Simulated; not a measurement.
Reactions of `C=C[SiH](C)F`.

Calculated with an electronic-structure code (gas phase, PBE0-D4/def2-TZVP geometries, no zero-point term in ΔE). CBS: MP2 limit from def2 TZ/QZ plus the TZ coupled-cluster correction, frozen cores. This one scheme is used for every species. Functionals use def2-TZVPP. For Ge outer-core shells are correlated without core-valence functions, which leaves a few kJ/mol of doubt a bond. Scalar relativity is left out up to krypton. Each species was taken in one conformer, which may not be the lowest.

```csv
reaction,CCSD(T)/CBS(def2) (eV)
`C=C[SiH](C)F` + `O[SiH2][O][AlH2]` → `C[SiH](F)[O][AlH2]` + `C=C[SiH2]O`,-0.03
`C=C[SiH](C)F` → `C=CF` + `C[SiH]`,?
`C=C[SiH](C)F` + `C1=CN1` → `C=CN1C=C1` + `C[SiH2]F`,0.49
`C=C[SiH](C)F` + H₂O → `C=C[SiH](C)O` + H–F,?
`C=C[SiH](C)F` + `C=CCB(Cl)Cl` → `C=C[SiH](F)C=C` + `CCB(Cl)Cl`,0.13
`C=C[SiH](C)F` → `C[C@@H]1C[Si@@H]1F`,1.04
`C=C[SiH](C)F` + PH₃ → `C[SiH](F)P` + `C=C`,-0.12
`C=C[SiH](C)F` + `N#[C][Ge]([F])([F])[Cl]` → `C=C[SiH](F)C#N` + `[CH3][Ge]([F])([F])[Cl]`,?
`C=C[SiH](C)F` → `C=CC` + `F[SiH]`,2.60
`C=C[SiH](C)F` + `S[SiH2]Cl` → `C=C[SiH](F)S[SiH2]Cl` + CH₄,-0.78
```

Task: Fill in the missing values. (An estimate is asked.)

Result: the program gave: `C=C[SiH](C)F` → `C=CF` + `C[SiH]`: +4.72 eV; `C=C[SiH](C)F` + H₂O → `C=C[SiH](C)O` + H–F: +0.51 eV; `C=C[SiH](C)F` + `N#[C][Ge]([F])([F])[Cl]` → `C=C[SiH](F)C#N` + `[CH3][Ge]([F])([F])[Cl]`: -0.58 eV.

Largest T1 diagnostic: 0.015, for `F[SiH]`.

Wall times of runs on species here (2 to 13 atoms): PBE0-D4/def2-TZVPP single point (27 runs), 0.15 to 7.5 s each on 2 to 4 threads, plus one NVIDIA H100 GPU for one of the runs; PBE0-D4/def2-TZVP vibrational analysis (25 runs), 0.8 s to 5.1 min each on 2 to 4 threads. They ran on various AMD EPYC, Arm Neoverse and Intel Xeon processors (where recorded). Some hosts and some GPUs were shared, so the times are rough. The program was a development build.
